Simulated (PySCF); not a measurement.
## EPR parameters of [C5H6ClNO]+

Compound: C₅H₆ClNO (charge +1 and doublet state).
Atom-mapped SMILES: `[O:1]=[CH:2][NH:3][CH+:4][CH:5]/[CH:6]=[CH:7]/[Cl:8]` (hydrogens: H9 on C2; H10 on N3; H11 on C4; H12 on C5; H13 on C6; H14 on C7)

Cartesian coordinates in Å at the GFN2-xTB level; atoms count from 1:
```
atom  x, y, z in Å
O1     3.134   -1.208   -0.789
C2     3.061   -0.129   -0.302
N3     1.819    0.455    0.056
C4     0.666   -0.182   -0.137
C5    -0.576    0.330    0.187
C6    -1.755   -0.390   -0.041
C7    -2.999    0.102    0.275
Cl8   -4.401   -0.754    0.003
H9     3.902    0.536   -0.072
H10    1.821    1.384    0.469
H11    0.768   -1.168   -0.583
H12   -0.646    1.315    0.630
H13   -1.679   -1.375   -0.485
H14   -3.115    1.084    0.721
```

The hyperfine couplings belong to this conformer and change with its torsions.

Computed, not measured: UKS B3LYP, pcH-1 on C Cl H N O, non-relativistic, mean-field spin-orbit, GIAO (PySCF). Isolated species at its GFN2-xTB geometry (one conformer only). Couplings are sensitive to structure, and on GFN2-xTB geometries they can be far from those on DFT ones, by a factor of two or more for some ions and for spin on atoms past the first row. The SCF solution wasn't tested for stability.

| Property | Result |
| --- | --- |
| g1, g2, g3 | 2.00189, 2.00872, 2.01192 |
| g_iso | 2.00751 |
| Form of g | rhombic: the two nearest values differ by 32 % of g3 − g1 |
| ⟨S²⟩ | 0.7592 (exact 0.7500) |
| α and β electrons | 34, 33 |
| HOMO–LUMO gap, α and β orbitals | 4.31, 3.20 eV |
| Total energy | -784.03849 Eh |
| Basis functions | 270 |

Isotropic coupling and dipolar principal values T1 to T3, in G; ρ(0) is the spin density at the nucleus (MHz turned into gauss with g_iso; 10 G = 1 mT):

```tsv
atom	isotope	a_iso	of which spin–orbit	T1	T2	T3	Mulliken spin population	ρ(0) (bohr⁻³)
O1	17O	-1.4	0.0	-7.1	3.5	3.6	0.06	0.0064
C2	13C	-2.6	0.0	-1.4	0.4	1.0	-0.02	-0.0065
N3	14N	2.5	0.0	-3.0	-2.9	5.9	0.15	0.0214
C4	13C	-0.2	0.0	-5.4	-4.5	9.9	0.17	-0.0004
C5	13C	3.7	0.0	-6.9	-6.0	12.9	0.20	0.0093
C6	13C	-5.4	0.0	-1.6	-0.2	1.8	0.00	-0.0134
C7	13C	11.1	0.2	-11.6	-11.3	22.9	0.36	0.0274
Cl8	35Cl	2.5	0.2	-11.0	-9.5	20.6	0.13	0.0148
H9	1H	-0.3	0.0	-0.6	-0.6	1.2	0.00	-0.0002
H10	1H	-4.5	0.0	-2.8	-1.3	4.1	-0.01	-0.0028
H11	1H	-4.1	0.0	-2.1	-1.0	3.2	-0.01	-0.0026
H12	1H	-5.0	0.0	-2.1	-1.2	3.4	-0.01	-0.0032
H13	1H	-0.5	0.0	-1.4	-0.4	1.8	0.00	-0.0003
H14	1H	-9.3	0.0	-4.7	-1.1	5.8	-0.02	-0.0058
```

The largest Mulliken spin populations are on C7 (+0.36), C5 (+0.20), C4 (+0.17) and N3 (+0.15).

C5, the radical centre as drawn in `O=CN[CH+][CH]/C=C/Cl`, holds a spin population of +0.20 out of 1.

Axes: g1 is normal to the molecular plane, g2 points within 13° of the C7–H14 bond and g3 points within 12° of the N3–C4 bond.

Under fast tumbling the dipolar parts average out, and these isotropic splittings remain (the largest six): 1 × 1H (H14, I = 1/2, 2 lines) with 0.93 mT, 1 × 1H (H12, I = 1/2, 2 lines) with 0.50 mT, 1 × 1H (H10, I = 1/2, 2 lines) with 0.45 mT, 1 × 1H (H11, I = 1/2, 2 lines) with 0.41 mT, 1 × 35Cl (Cl8, I = 3/2, 4 lines) with 0.25 mT and 1 × 14N (N3, I = 1, 3 lines) with 0.25 mT.

Main isotope only: 35Cl (natural samples also hold 24 % 37Cl, magnetic too, which adds its own pattern).

The 13C coupling of C7 (31.3 MHz) shows only in satellite lines or after enrichment, since that isotope makes up about 1.07 % of natural carbon.

The spin density at the nucleus, in bohr⁻³, is negative for C6 (-0.0134), C2 (-0.0065) and H14 (-0.0058), for instance. A restricted open-shell determinant has no negative spin density anywhere; here it arises because α and β orbitals differ (spin polarisation).

The PySCF run behind this (14 atoms in its input) took 84 s of wall time on one thread of Arm Neoverse V2, with a peak memory of 0.95 GiB. The host was shared with other jobs.
